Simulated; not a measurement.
A set of 12 reactions (substitution), with CCSD(T)/CBS values in kJ/mol:

| reaction | ΔE |
| --- | --- |
| `CC(=N)C=O` + NH₃ → `CC(=N)N` + `C=O` | 12.0 |
| `CNCOC` + `BN` → `BNCOC` + CH₃NH₂ | 13.5 |
| `CNBN` + `F[SiH](S)S` → `CS[SiH](F)S` + `NBN` | -28.1 |
| `C[CH]([AlH2])CCl` + HCl → `CC(Cl)CCl` + `[AlH3]` | 34.0 |
| `BC#CC` + H–F → `BC#CF` + CH₄ | 119.4 |
| `BN(C)[SiH2]C` + `C=C(N)O` → `C=C(N)OC` + `BN[SiH2]C` | 8.4 |
| `C[SiH](C)OP` + `SSS` → `CSSS` + `C[SiH2]OP` | 43.6 |
| `CC[CH2][AlH][F]` + `COC(=O)O` → `CCCOC(=O)OC` + `[F][AlH2]` | 63.0 |
| `O[Si]1(CS)[NH][AlH]1` + `[SiH3][SiH2]S` → `[SiH3][SiH2]SCS` + `O[SiH]1[NH][AlH]1` | 53.4 |
| `C=CCCCCCCCCCC` + NH₃ → `CCCCN` + `C=CCCCCCC` | 34.7 |
| `CN[SiH2]C=O` + `CNC=N` → `CN(C=N)C=O` + `CN[SiH3]` | -60.0 |
| `S[CH2][GeH2][Cl]` + `O[SiH2]S` → `SCO[SiH2]S` + `[Cl][GeH3]` | 80.3 |

Program: an electronic-structure code. Geometries: PBE0-D4/def2-TZVP. ΔE: electronic, gas phase. CCSD(T)/CBS is the MP2 limit (def2-TZVPP, def2-QZVPP) plus CCSD(T) − MP2 in def2-TZVPP, frozen cores. This one scheme is used for every species. Functionals use def2-TZVPP. For Ge outer-core shells are correlated without core-valence functions, which leaves a few kJ/mol of doubt a bond. Scalar relativity is left out up to krypton. One conformer a species, not always the lowest.

Question: Give the mean, mean absolute and largest difference (level minus CCSD(T)/CBS, kJ/mol) for: r2SCAN-D4, PBE0-D4, ωB97X-V, ωB97M-V, r2SCAN, PBE0, HF/def2-TZVPP, MP2/def2-TZVPP, SCS-MP2/def2-TZVPP, CCSD(T)/def2-TZVPP, HF/def2-QZVPP, MP2/def2-QZVPP, MP2/CBS(def2), CCSD/CBS(def2). (Estimate.)

Answer: the program gave:
```tsv
level	mean	mean absolute	largest
r2SCAN-D4	-3.5	4.8	-16.7
PBE0-D4	-2.9	4.3	-11.9
ωB97X-V	-4.7	5.4	-17.0
ωB97M-V	-2.2	3.3	-14.3
r2SCAN	-4.0	5.5	-17.5
PBE0	-3.8	5.7	-17.2
HF/def2-TZVPP	-9.2	11.9	-31.4
MP2/def2-TZVPP	0.4	2.9	-10.9
SCS-MP2/def2-TZVPP	-2.3	2.8	-6.6
CCSD(T)/def2-TZVPP	-1.0	2.4	-6.2
HF/def2-QZVPP	-9.2	11.9	-31.3
MP2/def2-QZVPP	1.0	3.4	-7.5
MP2/CBS(def2)	1.4	4.1	9.3
CCSD/CBS(def2)	-0.1	1.5	-4.1
```

The largest T1 diagnostic in the set is 0.015, for `C=O` (customary mark 0.02).

CCSD(T)/CBS is a level of theory with its own doubt, and the functionals carry their triple-zeta basis error, so these figures describe this set and don't rank the functionals.

Wall-clock times of runs on species here (2 to 36 atoms): PBE0-D4/def2-TZVPP single point (47 runs), 0.15 to 15 s each on 2 to 11 threads, plus one NVIDIA H100 GPU for 4 of the runs; B97M-V/def2-TZVPP single point (37 runs), 0.45 to 14 s each on 2 to 11 threads, plus one NVIDIA H100 GPU for 3 of the runs; MP2/def2-QZVPP single point (38 runs), 4.9 to 98 s each on 2 to 11 threads, plus one NVIDIA H100 GPU for 4 of the runs; PBE0-D4/def2-TZVP vibrational analysis (34 runs), 1.2 s to 3.8 min each on 2 to 4 threads. They ran on various AMD EPYC, Arm Neoverse and Intel Xeon processors (where recorded). Some hosts and some GPUs were shared, so the times are rough. The program was a development build.
